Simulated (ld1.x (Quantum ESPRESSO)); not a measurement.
## Configuration tests for neptunium (TM)

```
Element                 : Np
Generator               : ld1.x (Quantum ESPRESSO) 7.5
Type                    : norm-conserving Troullier–Martins (Kleinman–Bylander form)
Functional              : revPBE
Relativity              : scalar-relativistic
Frozen core             : [Rn]
Valence charge          : 7
Reference configuration : 5f4 6d1 7s2 7p0
Partial waves           : 7s (bound): rc 2.85 bohr; 6d (bound): rc 3.40 bohr; 5f (bound): rc 1.40 bohr; 7p (bound, empty): rc 4.15 bohr
Local potential         : the p channel
Core correction         : none
```

Energies are relative to the spin-unpolarised reference configuration 5f4 6d1 7s2 7p0; without spin polarisation the order of configurations can differ from experiment. Not all tests gave a result: 1 of 7 tests not solved or not reliable. Left out of the table: 5f5 6d0 7s2 7p0 (solver errors, printed error -280 eV).

```json
{"valence configuration": "5f4 6d1 7s1 7p0", "charge": "+1", "ΔE all-electron (eV)": "6.735", "error AE − PS (meV)": "-1.6"}
{"valence configuration": "5f4 6d0 7s0 7p0", "charge": "+3", "ΔE all-electron (eV)": "37.108", "error AE − PS (meV)": "+414"}
{"valence configuration": "5f4 6d1 7s1.5 7p0", "charge": "+0.5", "ΔE all-electron (eV)": "2.732", "error AE − PS (meV)": "-2.3"}
{"valence configuration": "5f4 6d0 7s2 7p1", "charge": "0", "ΔE all-electron (eV)": "1.539", "error AE − PS (meV)": "+19"}
{"valence configuration": "5f4 6d1 7s1 7p1", "charge": "0", "ΔE all-electron (eV)": "3.248", "error AE − PS (meV)": "+0.4"}
```

(1) What are ΔE and the potential's error for 5f4 6d1 7s0 7p0?

Levels in the configuration 5f4 6d1 7s1 7p0:

| level | all-electron (eV) | pseudo (eV) |
| --- | --- | --- |
| 5f | -10.371 | -10.384 |
| 6d | -7.816 | -7.820 |
| 7s | -9.332 | -9.312 |

Results:

(1) ΔE = 18.851 eV all-electron; the error (AE − PS) is +114 meV.

Timing: the calculation behind this took 2.8 s of wall time on one thread (processor not recorded).
